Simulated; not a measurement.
Born–Oppenheimer molecular dynamics of CH₈BNS (12 atoms, charge 0, multiplicity 1). It starts at the highest image of a converged band. Of that band: A structure lower than the first end lies on the path between it and the top, so the climb from that side starts below the end, which may itself be a saddle point or a shallow side well. Neighbouring images differ by up to 1.3 eV, so the band resolves the path poorly. A vibrational analysis at the climbing image gives one clearly imaginary mode, 929i cm⁻¹: a first-order saddle point.

Method: RKS B3LYP-D4/6-31G*.

```
ensemble                      : NVE (velocity Verlet)
time step                     : 0.5 fs
steps asked                   : 200
starting velocities drawn for : 100 K
seed                          : 10383
```

First frame:

```xyz
12
Properties=species:S:1:pos:R:3
B 0.010 0.291 0.083
H -0.175 -0.334 1.231
N 1.398 0.014 -0.313
H 1.605 -0.978 -0.396
H 1.645 0.458 -1.194
C -1.330 0.133 -0.761
H -1.467 -0.911 -1.074
H -2.235 0.434 -0.218
H -1.277 0.744 -1.672
S -0.051 2.256 0.900
H 1.258 2.279 1.232
H -0.150 0.679 1.445
```

What does the run give?

All steps were run.

| Quantity | Value |
| --- | --- |
| steps done | 200 |
| time covered | 100 fs |
| mean temperature over the second half | 1169 K |
| spread of the potential energy over the second half | 17.0 meV per atom |
| mean potential energy of the second half above the start | -115.2 meV per atom |

The conserved energy stayed within 0.05 meV per atom of its start (net change -0.025 meV per atom), so the integration is sound. The kinetic energy rose, since the run started high on the potential surface and went downhill. It ends in pieces (CH6BNS + H2), so much of that is their flight and rotation, not heat. A run of 0.1 ps of so small a system gives no equilibrium averages. The orbitals stay closed-shell, which can raise the energy where a bond breaks towards radicals; this wasn't checked here.

What happens to the structure?

Between its relaxed ends the band would form B1–S10, H2–H12 and break B1–H2, S10–H12. These pairs go: B1–S10 2.13 → 1.80 Å, H2–H12 1.03 → 0.73 Å, B1–H2 1.32 → 7.86 Å, S10–H12 1.67 → 9.04 Å. In the last frame they stand as after the step (other bonds may differ from the relaxed reactants and products). Also parted: B1–H12 1.42 → 8.06 Å. It ends as CH6BNS + H2. Pairs count as bonded within 1.25 times the sum of covalent radii (0.12 Å more for H–H). The details hang on the random start.

How do temperature and energy run in time?


```csv
time (fs),T (K),potential energy less start (eV),conserved less start (meV/atom)
0,100,0.000,0.00
3,72,0.037,0.02
6,52,0.062,0.02
9,51,0.064,0.03
12,81,0.025,0.02
15,120,-0.026,0.02
18,189,-0.115,0.02
21,295,-0.252,0.03
24,448,-0.450,0.02
27,642,-0.701,0.02
30,863,-0.987,0.01
33,1051,-1.229,-0.01
36,1159,-1.369,-0.01
39,1193,-1.413,0.00
42,1203,-1.426,0.01
45,1234,-1.465,0.01
48,1300,-1.551,0.00
51,1376,-1.650,-0.03
54,1387,-1.664,-0.05
57,1259,-1.498,-0.03
60,1059,-1.239,0.02
63,937,-1.082,0.03
66,929,-1.072,0.01
69,991,-1.152,-0.01
72,1054,-1.233,0.00
75,1088,-1.278,-0.03
78,1030,-1.202,0.02
81,1057,-1.237,0.02
84,1218,-1.446,-0.02
87,1353,-1.621,-0.04
90,1368,-1.640,-0.01
93,1345,-1.609,-0.02
96,1271,-1.514,-0.02
99,1173,-1.387,-0.03
```

The run took 6.7 min on 2 threads of Arm Neoverse V1, on a shared host, peak memory 0.16 GiB.
